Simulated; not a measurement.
Values are calculated unless marked as measured or tabulated.
Ionisation ladder of argon, from Ar VI to Ar X. Each ion is in the ground configuration listed by NIST, and IE = E(next ion) - E(this ion). Level of theory: non-relativistic Kohn-Sham, TPSS, spin-unpolarised, spherical densities, point nucleus; meta-GGA in the generalised Kohn-Sham scheme (a radial shooting solver on a logarithmic mesh with Libxc functionals).

| species | configuration | E (hartree) | IE, Delta-SCF (eV) | -e(HOMO) (eV) | HOMO | <r> HOMO (bohr) | IE, NIST (eV) | kind | error (eV) |
|---|---|---|---|---|---|---|---|---|---|
| Ar VI | [Ne] 3s2 3p1 | -519.51831 | 90.364 | 81.896 | 3p | 1.29 | 91.29 | exp. | -0.926 |
| Ar VII | [Ne] 3s2 | -516.19749 | 124.55 | 115.74 | 3s | 1.19 | 124.4 | semi-emp. | +0.1 |
| Ar VIII | [Ne] 3s1 | -511.62044 | 142.30 | 133.28 | 3s | 1.16 | 143.46 | semi-emp. | -1.2 |
| Ar IX | [Ne] | -506.39085 | 424.86 | 395.67 | 2p | 0.370 | 422.6 | semi-emp. | +2.3 |
| Ar X | [He] 2s2 2p5 | -490.77740 | 485.07 | 454.52 | 2p | 0.359 | 479.8 | semi-emp. | +5.3 |

Reference values: NIST Atomic Spectra Database (exp. = measured, semi-emp. = semi-empirical, theory = theoretical value adopted there). The ionisation energy per charge of the ion left behind rises most, in proportion, at Ar IX ([Ne]), from 17.788 to 47.207 eV. Against the entries that are not theoretical the mean signed error is 0.0 % and the largest +1.1 %. Spin polarisation and multiplet splitting are left out, so open shells lie too high by an amount that depends on their filling.

Beside tabulated values, note that spin-unpolarised runs miss the spin-polarisation part of the exchange energy of open shells.

Timing: 6 timed runs behind this needed 0.07 to 6.9 s of wall time each (median 0.09 s), on one thread (processor not recorded).
